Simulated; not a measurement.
One start relaxed at several levels (unnamed code in def2-TZVP; correlated levels with the program's default frozen cores; runs unrestricted, except the MP2 and CCSD(T) singlets, which are restricted): CHF, multiplicity 3.

```xyz
3

F      1.0857    -0.1611     0.0040
C     -0.1287     0.4619     0.0106
H     -0.9570    -0.3009    -0.0146
```
Charge 0, spin multiplicity 3.

MP2 started from a stationary point reached with r2SCANh/def2-TZVP; CCSD(T) started from a stationary point reached with r2SCANh/def2-TZVP. Bonds are judged by distance (1.2 times the sum of covalent radii, 1.32 for bridging hydrogen, 1.5 where pieces are held stiffly; atoms across a flat four-ring of two O, N, S or halogen bridges, and doubly bridged s-block atoms, are not joined).

The multiplicity alone is fixed; the levels may sit in different spatial states.

```tsv
level	first stationary point	lowering from it (kcal/mol)	final structure	point group	C–F bonds (Å)	C–H bonds (Å)	lowest mode (cm⁻¹)	rough cost (core-s, shared machine)
r2SCANh	minimum	0.0	same bonds	Cs	1.310	1.087	1133	30
CAM-B3LYP	minimum	0.0	same bonds	Cs	1.307	1.088	1119	20
MP2	minimum	0.0	same bonds	Cs	1.315	1.084	1157	30 (from a pre-relaxed start)
CCSD(T)	minimum	0.0	same bonds	Cs	1.316	1.089	1134	300 (from a pre-relaxed start)
```

r2SCANh: At this level the state lies 5.58 kcal/mol above the end found at multiplicity 1, a broken-symmetry singlet with <S²> = 0.50.
r2SCANh: At the end point <S²> = 2.01.
CAM-B3LYP: At this level the state lies 11.6 kcal/mol above the end found at multiplicity 1, a broken-symmetry singlet with <S²> = 0.24.
CAM-B3LYP: At the end point <S²> = 2.00.
MP2: At this level the state lies 10.5 kcal/mol above the end found at multiplicity 1.
MP2, CCSD(T): At the end point <S²> of the reference = 2.01.
CCSD(T): At this level the state lies 14.2 kcal/mol above the end found at multiplicity 1.
